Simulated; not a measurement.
Reactions of H₄N₂OSW (`[NH2][W]([NH2])(=[O])=[S]`).

Program: an electronic-structure code. Geometries: PBE0-D4/def2-TZVP. ΔE: electronic, gas phase. CCSD(T)/CBS adds triple-zeta CCSD(T) − MP2 to the extrapolated MP2 energy (def2 sets, frozen cores). This one scheme is used for every species. Double bonds are as drawn, so ΔE can hold a change between cis and trans. DFT in def2-TZVPP. def2 core potentials past Kr. For Sn, W outer-core shells are correlated without core-valence functions, which leaves a few kJ/mol of doubt a bond. Each species was taken in one conformer, which may not be the lowest.

```csv
reaction,CCSD(T)/CBS(def2) (kJ/mol)
`[NH2][W]([NH2])(=[O])=[S]` + CH₄ → `[CH3][W]([NH2])(=[O])=[S]` + NH₃,?
`[NH2][W]([NH2])(=[O])=[S]` + H₂O → `[NH2][W](=[O])([OH])=[S]` + NH₃,-22
`[NH2][W]([NH2])(=[O])=[S]` + `C[O][Sn][OH]` → `C[O][W]([NH2])(=[O])=[S]` + `[NH2][Sn][OH]`,-5
`[NH2][W]([NH2])(=[O])=[S]` + `[O]=[W]([OH])([F])=[S]` → `[NH2][W](=[O])([F])=[S]` + `[NH2][W](=[O])([OH])=[S]`,-9
`[NH2][W]([NH2])(=[O])=[S]` + HCl → `[NH2][W](=[O])(=[S])[Cl]` + NH₃,?
`[NH2][W]([NH2])(=[O])=[S]` + CH₃OH → `C[O][W]([NH2])(=[O])=[S]` + NH₃,-40
`[NH2][W]([NH2])(=[O])=[S]` + `OC(O)O[SiH3]` → `[NH2][W](=[O])([OH])=[S]` + `NC(O)O[SiH3]`,-22
`[NH2][W]([NH2])(=[O])=[S]` + `B[SiH2]F` → `[NH2][W](=[O])([F])=[S]` + `B[SiH2]N`,?
`[NH2][W]([NH2])(=[O])=[S]` + `[CH3][W]([NH2])(=[O])=[O]` → `[CH3][W]([NH2])(=[O])=[S]` + `[NH2][W]([NH2])(=[O])=[O]`,0
`[NH2][W]([NH2])(=[O])=[S]` + `O/C=C/[SiH2]Cl` → `[NH2][W](=[O])([OH])=[S]` + `N/C=C/[SiH2]Cl`,-48
```

Q: Fill in the missing values. (Best estimate.)

A: Computed: `[NH2][W]([NH2])(=[O])=[S]` + CH₄ → `[CH3][W]([NH2])(=[O])=[S]` + NH₃: +73.8 kJ/mol; `[NH2][W]([NH2])(=[O])=[S]` + HCl → `[NH2][W](=[O])(=[S])[Cl]` + NH₃: -61.7 kJ/mol; `[NH2][W]([NH2])(=[O])=[S]` + `B[SiH2]F` → `[NH2][W](=[O])([F])=[S]` + `B[SiH2]N`: +36.3 kJ/mol.

Largest T1 diagnostic: 0.023, for `[O]=[W]([OH])([F])=[S]`.

Wall times of runs on species here (2 to 12 atoms): PBE0-D4/def2-TZVPP single point (22 runs), 0.2 to 3.4 s each on 2 to 4 threads, plus one NVIDIA H100 GPU for one of the runs; PBE0-D4/def2-TZVP vibrational analysis (18 runs), 0.8 s to 2.4 min each on 2 to 4 threads, plus one NVIDIA H100 GPU for one of the runs. They ran on various AMD EPYC, Arm Neoverse and Intel Xeon processors (where recorded). Some hosts and some GPUs were shared, and the program was a development build.
